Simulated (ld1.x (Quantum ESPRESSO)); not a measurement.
## Pseudopotential generation for Li (Z = 3): PAW, PBE, non-relativistic.

```
Element                 : lithium (Li)
Generator               : ld1.x (Quantum ESPRESSO) 7.5
Type                    : PAW
Functional              : PBE
Relativity              : non-relativistic
Frozen core             : none
Valence charge          : 3
Reference configuration : 1s2 2s0 2p0 (charge +1)
Partial waves           : 1s (bound): rcut 0.95, rcutus 1.25 bohr; 2s (bound, empty): rcut 0.95, rcutus 1.25 bohr; 2p (bound, empty): rcut 3.20, rcutus 4.20 bohr; 2p channel at 3.45 Ry: rcut 3.20, rcutus 4.20 bohr; 3d channel at -0.1 Ry: rcut 2.90, rcutus 3.50 bohr; 3d channel at 0.55 Ry: rcut 2.90, rcutus 3.50 bohr
Local potential         : all-electron potential smoothed inside 1.95 bohr (lloc = -1)
Core correction         : none
Augmentation charge     : BG, radius 0.95 bohr
```

All-electron outer shells of the reference configuration (PBE, non-relativistic, ld1.x):

| shell | level (eV) | outermost node (bohr) | outermost maximum (bohr) |
| --- | --- | --- | --- |
| 1s | -60.41 | – | 0.36 |
| 2s | -6.79 | 0.81 | 2.53 |
| 2p | -4.75 | – | 2.53 |

Task: Is the overlap operator S = 1 + Σ q|β⟩⟨β| positive definite (Bessel basis up to 400 Ry)?

Result: No: its lowest eigenvalue is -3.390, in the d channel, so the generalised eigenproblem breaks down once the basis is large enough.

Test run stopped at test 1 of 4 (negative rho).

The ghost test of this file was not conclusive. Its overlap operator is not positive definite in a basis up to 400 Ry (lowest eigenvalue d -3.39), so the file is unfit for use: the generalised eigenproblem breaks down once the basis is large enough, and its test numbers describe a broken file.

The calculation behind this took 1.1 s (wall time) on one thread (processor not recorded).
